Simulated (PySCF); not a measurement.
Compound: C4H12Si.
SMILES: `CC(C)(C)[SiH3]`

Theory: PySCF, TDDFT PBE0/def2-SVPD, vertical, gas phase, core orbitals frozen in the response. Geometry: PBE0-D3(BJ)/def2-SVP; no solvent, vibrations or thermal averaging.

Broadening: Gaussians 0.25 eV wide at half height, area fixed by f = 4.319×10⁻⁹ ∫ε dν̃. The width is an assumption, not a result. The curve ends short of the highest state used, and states not computed would add to its high-energy end.

| λ (nm) | ε (L mol⁻¹ cm⁻¹) |
| --- | --- |
| 153.3 | 39549 |
| 154.1 | 43546 |
| 154.9 | 41082 |
| 155.7 | 33363 |
| 156.5 | 23433 |
| 157.3 | 14297 |
| 158.1 | 7611 |
| 158.9 | 3550 |
| 159.7 | 1457 |
| 160.5 | 528 |
| 161.3 | 170 |
| 162.1 | 49 |
| 162.9 | 13 |
| 163.7 | 5 |
| 164.5 | 8 |
| 165.3 | 19 |
| 166.1 | 46 |
| 167.0 | 108 |
| 167.8 | 201 |
| 168.6 | 334 |
| 169.4 | 497 |
| 170.2 | 662 |
| 171.0 | 793 |
| 171.8 | 857 |
| 172.6 | 837 |
| 173.4 | 742 |
| 174.2 | 598 |
| 175.0 | 439 |
| 175.8 | 295 |
| 176.6 | 182 |
| 177.4 | 103 |
| 178.2 | 53 |
| 179.0 | 26 |
| 179.8 | 11 |
| 180.6 | 5 |
| 181.5 | 2 |

Task: Where are the band maxima, and which computed states make them?

Result: 172 nm (7.21 eV), ε about 860, made up of S1 (100%); 154 nm (8.04 eV), ε about 44000, made up of S4 (96%) (ε in L mol⁻¹ cm⁻¹; maxima over ε = 5, shares over 10%). The states used: S1 7.21 eV (f 0.0080); S2 8.01 eV (f 0.0090); S3 8.02 eV (f 0.0073); S4 8.04 eV (f 0.388); S5 8.47 eV (f 0.025); S6 8.56 eV (f 0.049); S7 8.56 eV (f 0.048); S8 8.69 eV (f 0.010); S9 8.69 eV (f 0.010).

Task: What would ε be at 8.04 eV, the highest of these maxima, with half the width (0.125 eV)?

Result: About 86900 L mol⁻¹ cm⁻¹ against 43600, a factor of about 1.99; a lone state at its own centre would give exactly 2.

Task: Coming from long wavelengths, where does ε first pass 100 L mol⁻¹ cm⁻¹?

Result: At about 177 nm (6.99 eV), 0.22 eV below S1.

All these states lie below the vertical ionisation energy of 9.76 eV (ΔSCF).

Timing: the TDDFT PBE0/def2-SVPD run behind this (17 atoms in its input) needed 62 s on one thread (processor not recorded).
